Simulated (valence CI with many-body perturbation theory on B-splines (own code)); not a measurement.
# Ra⁴⁷⁺: E2, M1 decay

Computed by configuration interaction combined with many-body perturbation theory (CI+MBPT): five valence electrons over a frozen Dirac-Fock core [Kr], a basis of 7 s, 7 p, 8 d, 6 f, 4 g, 1 h functions for each j, with the one-electron correlation potential Σ1 (screened to all orders), the two-electron term Σ2, the three-electron term Σ3, Breit, model QED; selected single and double excitations, second order for the rest (own B-spline code, finite nucleus).

The last digits are not significant, and no measured levels were compared; by estimate large intervals hold to a few tenths of a per cent, small ones and those within an open d or f shell to about a per cent. The list stops below the first excitations out of the core. Only levels of the ground parity were solved; by the run's estimate the other parity begins above the list, which can be wrong where configurations are misplaced.

Lines 51 to 100 of 120 in falling wavelength, among levels below 1374800 cm⁻¹, chosen from the decays that carry over 1 % of a level's rate. Wavelengths and rates use the calculated energies. Electric multipoles are in the length gauge, E1 and E2 with the static RPA response of the core. Weak lines are less certain than strong ones. Lines between different terms over intervals too small for the method are left out, as are lines whose strength nearly cancels. The highest levels of a list are the least certain.

Levels are named by their leading jj configuration (3d3/2^4 stands for four electrons in 3d with j = 3/2), which in mixed levels can hold well under half, so a name can repeat and another be missing. Letters in brackets count levels of one name in rising energy.

```tsv
λ vac (Å)	Upper	Lower	Type	A (s⁻¹)	Branch %
278.0	(4d3/2 4d5/2^4) J=7/2 [a]	(4d3/2^2 4d5/2^3) J=5/2 [b]	M1	3.11e+05	16.0
277.3	(4d3/2 4d5/2^4) J=5/2 [a]	(4d3/2^2 4d5/2^3) J=7/2 [a]	M1	4.54e+05	16.1
276.7	(4d3/2 4d5/2^4) J=9/2	(4d3/2^2 4d5/2^3) J=7/2 [b]	M1	1.85e+05	13.4
276.4	(4d3/2^2 4d5/2^3) J=3/2 [b]	(4d3/2^3 4d5/2^2) J=1/2	M1	6.56e+04	13.6
275.9	(4d3/2^2 4d5/2^3) J=13/2	(4d3/2^3 4d5/2^2) J=11/2	M1	1.44e+05	99.7
275.7	(4d3/2^2 4d5/2^3) J=1/2 [a]	(4d3/2^3 4d5/2^2) J=3/2 [a]	M1	9.00e+05	66.8
274.8	(4d3/2^3 4d5/2^2) J=3/2 [a]	(4d3/2^4 4d5/2) J=5/2	M1	9.48e+05	100.0
270.7	(4d3/2 4d5/2^4) J=9/2	(4d3/2^2 4d5/2^3) J=9/2 [b]	M1	5.74e+05	41.7
270.5	(4d3/2 4d5/2^4) J=3/2 [a]	(4d3/2^2 4d5/2^3) J=5/2 [b]	M1	2.72e+05	11.3
269.9	(4d3/2^2 4d5/2^3) J=7/2 [b]	(4d3/2^3 4d5/2^2) J=5/2 [b]	M1	1.94e+04	5.4
269.4	(4d3/2^2 4d5/2^3) J=3/2 [a]	(4d3/2^3 4d5/2^2) J=3/2 [a]	M1	8.65e+05	48.0
268.8	(4d3/2 4d5/2^4) J=5/2 [b]	(4d3/2^2 4d5/2^3) J=3/2 [b]	M1	3.26e+05	21.5
268.1	(4d3/2 4d5/2^4) J=5/2 [b]	(4d3/2^2 4d5/2^3) J=5/2 [c]	M1	6.79e+04	4.5
268.1	(4d3/2 4d5/2^4) J=3/2 [a]	(4d3/2^2 4d5/2^3) J=3/2 [a]	M1	9.71e+05	40.4
267.1	(4d3/2^2 4d5/2^3) J=5/2 [b]	(4d3/2^3 4d5/2^2) J=3/2 [a]	M1	1.44e+05	14.2
265.9	(4d3/2^2 4d5/2^3) J=5/2 [c]	(4d3/2^3 4d5/2^2) J=5/2 [b]	M1	3.33e+04	2.7
265.4	(4d3/2^2 4d5/2^3) J=9/2 [b]	(4d3/2^3 4d5/2^2) J=9/2	M1	6.59e+05	56.8
265.3	(4d3/2^2 4d5/2^3) J=3/2 [b]	(4d3/2^3 4d5/2^2) J=5/2 [b]	M1	2.63e+05	54.5
264.2	(4d3/2 4d5/2^4) J=5/2 [b]	(4d3/2^2 4d5/2^3) J=7/2 [b]	M1	2.38e+04	1.6
263.9	(4d3/2 4d5/2^4) J=11/2	(4d3/2^2 4d5/2^3) J=13/2	M1	2.11e+05	14.0
262.5	(4d3/2^2 4d5/2^3) J=5/2 [b]	(4d3/2^3 4d5/2^2) J=7/2 [a]	M1	3.39e+05	33.5
262.1	(4d3/2 4d5/2^4) J=3/2 [a]	(4d3/2^2 4d5/2^3) J=1/2 [a]	M1	6.89e+05	28.6
259.9	(4d3/2^2 4d5/2^3) J=7/2 [b]	(4d3/2^3 4d5/2^2) J=9/2	M1	1.98e+05	54.8
258.9	(4d3/2^3 4d5/2^2) J=9/2	(4d3/2^4 4d5/2) J=5/2	E2	3.31e+02	56.4
258.9	(4d3/2^2 4d5/2^3) J=1/2 [b]	(4d3/2^3 4d5/2^2) J=1/2	M1	4.22e+05	47.1
258.7	(4d3/2 4d5/2^4) J=7/2 [a]	(4d3/2^2 4d5/2^3) J=9/2 [a]	M1	6.34e+05	32.7
257.3	(4d3/2^2 4d5/2^3) J=7/2 [c]	(4d3/2^3 4d5/2^2) J=7/2 [b]	M1	2.50e+05	40.2
257.2	(4d3/2^2 4d5/2^3) J=7/2 [a]	(4d3/2^3 4d5/2^2) J=5/2 [a]	M1	2.67e+05	24.8
252.7	(4d3/2^2 4d5/2^3) J=9/2 [b]	(4d3/2^3 4d5/2^2) J=11/2	M1	2.17e+05	18.7
252.1	(4d3/2 4d5/2^4) J=5/2 [a]	(4d3/2^2 4d5/2^3) J=5/2 [a]	M1	2.12e+06	75.4
251.8	(4d3/2 4d5/2^4) J=11/2	(4d3/2^2 4d5/2^3) J=9/2 [a]	M1	2.71e+05	17.9
251.0	(4d3/2 4d5/2^4) J=7/2 [a]	(4d3/2^2 4d5/2^3) J=7/2 [a]	M1	5.40e+05	27.9
249.7	(4d3/2^3 4d5/2^2) J=5/2 [b]	(4d3/2^4 4d5/2) J=5/2	M1	1.16e+04	64.3
249.7	(4d3/2^3 4d5/2^2) J=5/2 [b]	(4d3/2^4 4d5/2) J=5/2	E2	1.54e+03	8.5
248.2	(4d3/2 4d5/2^4) J=11/2	(4d3/2^2 4d5/2^3) J=11/2	M1	8.67e+05	57.5
246.9	(4d3/2^2 4d5/2^3) J=7/2 [c]	(4d3/2^3 4d5/2^2) J=5/2 [b]	M1	1.13e+05	18.1
246.6	(4d3/2^2 4d5/2^3) J=9/2 [b]	(4d3/2^3 4d5/2^2) J=7/2 [a]	M1	1.77e+05	15.2
246.5	(4d3/2^2 4d5/2^3) J=3/2 [c]	(4d3/2^3 4d5/2^2) J=3/2 [b]	M1	1.62e+05	45.7
243.3	(4d3/2 4d5/2^4) J=5/2 [b]	(4d3/2^2 4d5/2^3) J=5/2 [b]	M1	4.39e+05	28.9
242.4	(4d3/2^2 4d5/2^3) J=5/2 [c]	(4d3/2^3 4d5/2^2) J=3/2 [a]	M1	1.88e+05	15.1
241.8	(4d3/2^2 4d5/2^3) J=7/2 [b]	(4d3/2^3 4d5/2^2) J=7/2 [a]	M1	1.41e+04	3.9
241.8	(4d3/2^2 4d5/2^3) J=3/2 [b]	(4d3/2^3 4d5/2^2) J=3/2 [a]	M1	1.24e+05	25.7
241.3	(4d3/2 4d5/2^4) J=5/2 [b]	(4d3/2^2 4d5/2^3) J=3/2 [a]	M1	1.45e+05	9.5
240.6	(4d3/2^3 4d5/2^2) J=1/2	(4d3/2^4 4d5/2) J=5/2	E2	1.08e+03	29.0
239.8	(4d3/2^3 4d5/2^2) J=7/2 [b]	(4d3/2^4 4d5/2) J=5/2	M1	2.03e+04	97.8
238.6	(4d3/2^2 4d5/2^3) J=5/2 [c]	(4d3/2^3 4d5/2^2) J=7/2 [a]	M1	3.98e+05	32.0
238.5	(4d3/2^2 4d5/2^3) J=7/2 [c]	(4d3/2^3 4d5/2^2) J=9/2	M1	2.47e+05	39.6
237.6	(4d3/2 4d5/2^4) J=9/2	(4d3/2^2 4d5/2^3) J=9/2 [a]	M1	1.92e+04	1.4
236.9	(4d3/2^2 4d5/2^3) J=9/2 [c]	(4d3/2^3 4d5/2^2) J=7/2 [b]	M1	2.64e+05	77.5
235.8	(4d3/2^2 4d5/2^3) J=3/2 [a]	(4d3/2^3 4d5/2^2) J=5/2 [a]	M1	4.92e+05	27.3
```

The run behind this took 2.3 min on one thread of AMD EPYC 9R45 (Zen 5). The host was shared with other jobs, which can slow a run.
